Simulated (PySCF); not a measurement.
C₄H₆Ge, SMILES [C](C#C)(=C)[GeH3]. Heavy atoms are numbered as in [CH:1]#[C:2][C:3](=[CH2:4])[GeH3:5]. Hydrogens are named by the atom that carries them.

Geometry: B3LYP-D3(BJ)/def2-SVP. This is a generated structure with no PubChem entry under its InChIKey; it may be hypothetical.

Computed with PBE/def2-TZVP (PySCF).

Atomic charges (e), one atom of each kind:

```csv
atom,Löwdin,Mulliken,IAO,meta-Löwdin
C1 (CH),-0.08,-0.13,-0.24,-0.21
C2,-0.11,0.00,-0.02,-0.03
C3,-0.33,-0.13,-0.21,-0.16
C4 (CH2),-0.16,-0.25,-0.28,-0.23
Ge5 (GeH3),0.43,0.10,0.44,0.32
H on C1,0.13,0.16,0.20,0.18
H on C4,0.13,0.13,0.16,0.13
H on Ge5,-0.05,0.00,-0.07,-0.04
```
